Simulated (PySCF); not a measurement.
**Polarisability and C₆ of Pa⁵⁴⁺ (protactinium, charge +54)**

[Kr] 4d1, 2D determinant. Calculation: PySCF 2.14, in an even-tempered Gaussian basis (18 s from 7.4 bohr⁻², ratio 2.5; 14 p from 9.7 bohr⁻², ratio 2.5; 8 d from 9.7 bohr⁻², ratio 2.5; 4 f from 39 bohr⁻², ratio 2.7; 3 g from 59 bohr⁻², ratio 2.7); scalar relativity by spin-free X2C-1e. Coupled (time-dependent) response in atomic units; α is the mean over directions.

```
method  mean α (bohr³)               α xx, yy, zz  C₆ (like pair)      S(−4)
  PBE0         0.01597  0.01545, 0.01545, 0.01701        0.003362  6.972e-05
```

S(−4) is the Cauchy moment in α(ω) = α(0) + S(−4) ω² + …

Spin-orbit coupling is absent.

α(iu) at PBE0:

```tsv
u (hartree)	α(iu) (bohr³)
0	0.01597
2.00	0.01569
4.00	0.01493
8.00	0.01258
12.0	0.01012
16.0	0.008095
20.0	0.006580
30.0	0.004308
40.0	0.003149
60.0	0.002024
100	0.001143
```

A single London oscillator, α(iu) = α/(1 + u²/ω²), gives C₆ = (3/4) ω α². Matching the computed C₆ needs ω = 4 × 0.003362 / (3 × 0.01597²) = 17.6 hartree.

For an ion, C₆ is the dispersion term alone; charge-induced terms of lower order in 1/R come first.

The components differ because the open shell of this determinant is not spherical; for a pure term their mean is the scalar polarisability.

Spin-orbit coupling, absent here, splits the open shell strongly.
